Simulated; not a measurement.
All-electron atom: Pa76+ in [Ne] 3s2 3p3. Method: scalar-relativistic Kohn-Sham, LDA (Slater exchange, VWN5 correlation), spin-polarised, spherical densities, finite nucleus; open shells are filled with parallel spins first (spin-orbit coupling, left out, can overturn this in heavy ions); Fermi nuclear charge, rms radius 5.6995 fm; computed with a radial shooting solver on a logarithmic mesh with Libxc functionals.

Normalised radial functions P(r) = r R(r), r in bohr:

r	2s down	3s down	3p down
0.001046	1.1767	0.6072	0.0239
0.001298	1.3459	0.6938	0.0337
0.001611	1.5281	0.7867	0.0476
0.001983	1.7120	0.8799	0.0663
0.002461	1.9044	0.9766	0.0933
0.003055	2.0871	1.0668	0.1310
0.003791	2.2430	1.1413	0.1831
0.004668	2.3460	1.1862	0.2514
0.005793	2.3742	1.1886	0.3467
0.00719	2.2848	1.1257	0.4730
0.008852	2.0480	0.9821	0.6295
0.01099	1.6056	0.7261	0.8316
0.01363	0.9335	0.3480	1.0713
0.01692	0.0289	-0.1471	1.3352
0.02083	-1.0213	-0.6994	1.5825
0.02586	-2.1941	-1.2708	1.7778
0.03209	-3.2780	-1.7062	1.8283
0.03983	-4.0544	-1.8324	1.6330
0.04904	-4.3239	-1.5091	1.1285
0.06086	-4.0157	-0.6448	0.2500
0.07554	-3.1951	0.6355	-0.8899
0.09375	-2.1291	1.9745	-2.0289
0.1154	-1.1816	2.8604	-2.7813
0.1433	-0.5005	3.0046	-2.9157
0.1778	-0.1560	2.3792	-2.3743
0.2189	-0.0356	1.4449	-1.5137
0.2717	-0.0049	0.6244	-0.7024
0.3372	-0.0004	0.1834	-0.2265
0.4185	0.0000	0.0338	-0.0470

2s down: eigenvalue -27758 eV, 1 radial node at r = 0.0170 bohr, <r> = 0.0577 bohr, 90 % of the charge inside 0.0900 bohr. 3s down: eigenvalue -11112.1 eV, 2 radial nodes at r = 0.0159, 0.0683 bohr, <r> = 0.141 bohr, 90 % of the charge inside 0.205 bohr. 3p down (empty): eigenvalue -10120.6 eV, 1 radial node at r = 0.0640 bohr, <r> = 0.142 bohr, 90 % of the charge inside 0.210 bohr.

The calculation behind this needed 0.1 s of wall time on one thread (processor not recorded).
